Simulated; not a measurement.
Consider the isomerisation: `[GeH3][SiH]1CS1` → `[SiH3][C](=S)[GeH3]`.

Isolated molecules relaxed with PBE0-D4/def2-TZVP; ΔE leaves out vibrations. CCSD(T)/CBS adds triple-zeta CCSD(T) − MP2 to the extrapolated MP2 energy (def2 sets, frozen cores). DFT in def2-TZVPP. For Ge outer-core shells are correlated without core-valence functions, which leaves a few kJ/mol of doubt a bond. Scalar relativity is left out up to krypton.

```json
{"level": "PBE0-D4", "ΔE (kJ/mol)": "154.7"}
{"level": "ωB97M-V", "ΔE (kJ/mol)": "134.9"}
{"level": "B2PLYP", "ΔE (kJ/mol)": "122.8"}
{"level": "PBE", "ΔE (kJ/mol)": "147.6"}
{"level": "HF/def2-TZVPP", "ΔE (kJ/mol)": "112.8"}
{"level": "SCS-MP2/def2-TZVPP", "ΔE (kJ/mol)": "116.4"}
{"level": "SCS-MP2/def2-QZVPP", "ΔE (kJ/mol)": "119.8"}
{"level": "HF/CBS(def2)", "ΔE (kJ/mol)": "112.1"}
```

Question: What does CCSD(T)/CBS give? (Best estimate.)

Answer: the program gave: +126.5 kJ/mol. The listed levels differ from it by 28.2, 8.4, -3.7, 21.1, -13.7, -10.1, -6.7, -14.4 kJ/mol.

Largest T1 diagnostic among the species: 0.014.

From PBE to PBE0 (25 % exact exchange), in def2-TZVPP and without D4, ΔE moves by +8.2 kJ/mol. In def2-TZVPP, CCSD(T) changes the Hartree–Fock value by +6.9 kJ/mol (the triples alone add −2.2 kJ/mol) and MP2 changes it by +15.8 kJ/mol.

CCSD(T)/CBS has its own doubt, a few kJ/mol and more with outer-core shells, so smaller differences from it don't rank the levels.

Wall-clock times of runs on species here (10 atoms): PBE0-D4/def2-TZVPP single point (2 runs), 4 to 4.5 s each; wB97M-V/def2-TZVPP single point (2 runs), 15 to 16 s each; MP2/def2-QZVPP single point (2 runs), 28 to 29 s each; PBE0-D4/def2-TZVP relaxation (2 runs), 23 to 41 s each; CCSD(T)/def2-TZVPP single point (2 runs), 2.8 to 3 min each. They ran on 4 threads of Arm Neoverse V1. The hosts were shared, so the times are rough. The program was a development build.
